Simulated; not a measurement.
[Mn(H2O)(CN)5]- (C5H2MnN5O⁻), 14 atoms. Hardware: 2 threads of AMD EPYC 7R13 on a shared host and a share (18 GiB) of an NVIDIA H100 80GB HBM3.

Correlated methods freeze 16 core orbitals; core or outer-core shells of Mn are correlated, in sets that lack core-valence functions.

(1) How many basis functions does each of these runs have, and roughly what does it cost? PBE0-D4/def2-TZVP, charge 0 quintet at the geometry of the charge -1 quartet, energy; B3LYP-D4/def2-TZVP, charge -1 doublet, energy, from earlier orbitals; ωB97M-V/def2-TZVP, charge -1 quartet, energy, from earlier orbitals; ωB97X-V/def2-TZVP, charge -1 quartet, energy, from earlier orbitals; r2SCAN-D4/def2-TZVP, charge -1 quartet, energy, from earlier orbitals; ωB97X-V/def2-TZVP, charge -1 doublet, energy, from earlier orbitals; PBE0-D4/def2-TZVP, charge -1 doublet, energy, from earlier orbitals; MP2/def2-TZVP, charge -1 quartet, energy, from earlier orbitals; RPA@PBE/def2-TZVP, charge -1 doublet, energy, from earlier orbitals; ωB97X-V/def2-TZVP, charge 0 triplet at the geometry of the charge -1 quartet, energy, from earlier orbitals; PBE-D4/def2-TZVP, charge 0 quintet at the geometry of the charge -1 quartet, energy, from earlier orbitals; PBE-D4/def2-TZVP, charge 0 triplet, energy, from earlier orbitals.

## Answers

(1) Other jobs shared the machine, so times can vary by a factor of up to 3.

```json
{"run": "r2SCAN-D4/def2-TZVP, charge -1 quartet, energy, from earlier orbitals", "functions": "398", "fitting or Cholesky vectors": "2356", "wall time": "10 s", "peak host memory (GiB)": "1.1"}
{"run": "PBE-D4/def2-TZVP, charge 0 triplet, energy, from earlier orbitals", "functions": "398", "fitting or Cholesky vectors": "2356", "wall time": "10 s", "peak host memory (GiB)": "0.95"}
{"run": "PBE-D4/def2-TZVP, charge 0 quintet at the geometry of the charge -1 quartet, energy, from earlier orbitals", "functions": "398", "fitting or Cholesky vectors": "2356", "wall time": "13 s", "peak host memory (GiB)": "1.1"}
{"run": "MP2/def2-TZVP, charge -1 quartet, energy, from earlier orbitals", "functions": "398", "fitting or Cholesky vectors": "2697", "wall time": "14 s", "peak host memory (GiB)": "0.87"}
{"run": "B3LYP-D4/def2-TZVP, charge -1 doublet, energy, from earlier orbitals", "functions": "398", "fitting or Cholesky vectors": "2401", "wall time": "16 s", "peak host memory (GiB)": "1.1"}
{"run": "ωB97X-V/def2-TZVP, charge -1 doublet, energy, from earlier orbitals", "functions": "398", "fitting or Cholesky vectors": "2386", "wall time": "17 s", "peak host memory (GiB)": "1.3"}
{"run": "RPA@PBE/def2-TZVP, charge -1 doublet, energy, from earlier orbitals", "functions": "398", "fitting or Cholesky vectors": "2697", "wall time": "20 s", "peak host memory (GiB)": "2"}
{"run": "ωB97X-V/def2-TZVP, charge 0 triplet at the geometry of the charge -1 quartet, energy, from earlier orbitals", "functions": "398", "fitting or Cholesky vectors": "2386", "wall time": "20 s", "peak host memory (GiB)": "1.3"}
{"run": "PBE0-D4/def2-TZVP, charge -1 doublet, energy, from earlier orbitals", "functions": "398", "fitting or Cholesky vectors": "2424", "wall time": "21 s", "peak host memory (GiB)": "1.1"}
{"run": "ωB97M-V/def2-TZVP, charge -1 quartet, energy, from earlier orbitals", "functions": "398", "fitting or Cholesky vectors": "2386", "wall time": "21 s", "peak host memory (GiB)": "1.3"}
{"run": "PBE0-D4/def2-TZVP, charge 0 quintet at the geometry of the charge -1 quartet, energy", "functions": "398", "fitting or Cholesky vectors": "2424", "wall time": "23 s", "peak host memory (GiB)": "1.1"}
{"run": "ωB97X-V/def2-TZVP, charge -1 quartet, energy, from earlier orbitals", "functions": "398", "fitting or Cholesky vectors": "2386", "wall time": "26 s", "peak host memory (GiB)": "1.2"}
```
